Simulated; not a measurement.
Reactions of BClGaH3O, SMILES `O[B](Cl)[GaH2]`.

Isolated molecules relaxed with PBE0-D4/def2-TZVP; ΔE leaves out vibrations. CCSD(T)/CBS adds triple-zeta CCSD(T) − MP2 to the extrapolated MP2 energy (def2 sets, frozen cores). This one scheme is used for every species, atoms too. No spin–orbit coupling; open shells (•) take unrestricted orbitals. Spin–orbit coupling would lower the free atoms: a little for B, Cl, O; clearly for Ga. Bonds to Ga are less sure, by a few kJ/mol each and by 10 to 20 or more in all where they break to atoms, as the def2 sets lack core-valence functions. Scalar relativity is left out up to krypton. Each species was taken in one conformer, which may not be the lowest.

Q: Order these by ΔE at CCSD(T)/CBS, lowest first. (Estimate.)
A. `O[B](Cl)[GaH2]` + H₂S → `[SH][GaH2]` + `OBCl`
B. `O[B](Cl)[GaH2]` + `N=CBO` → `N=CB(O)Cl` + `O[BH][GaH2]`
C. `O[B](Cl)[GaH2]` + CH₃OH → `COB(O)Cl` + `[GaH3]`
D. `O[B](Cl)[GaH2]` + `C=CO[SiH2]C` → `C=COB(O)Cl` + `C[SiH2][GaH2]`
E. `O[B](Cl)[GaH2]` → B• + Cl• + Ga• + 3 H• + O•
F. `O[B](Cl)[GaH2]` + `OB(Cl)CF` → `FC[B](Cl)[GaH2]` + `OB(O)Cl`
G. `O[B](Cl)[GaH2]` + `COC=O` → `COB(O)Cl` + `O=[CH][GaH2]`
H. `O[B](Cl)[GaH2]` + `C1=NC1` → `[GaH2][C]1=NC1` + `OBCl`

A: C (-133.4 kJ/mol), A (-119.1 kJ/mol), G (-62.7 kJ/mol), D (-46.9 kJ/mol), H (-35.2 kJ/mol), F (-5.1 kJ/mol), B (+23.5 kJ/mol), E (+2236.2 kJ/mol).

Largest T1 diagnostic: 0.017, for `O=[CH][GaH2]`.

Wall times of runs on species here (3 to 13 atoms): PBE0-D4/def2-TZVP relaxation (20 runs), 0.6 s to 3 min each on 2 to 4 threads, plus one NVIDIA H100 GPU for 2 of the runs; PBE0-D4/def2-TZVP vibrational analysis (17 runs), 2.9 s to 5.1 min each on 2 to 4 threads. They ran on various AMD EPYC, Arm Neoverse and Intel Xeon processors (where recorded). Some hosts and some GPUs were shared with other jobs. The program was a development build.
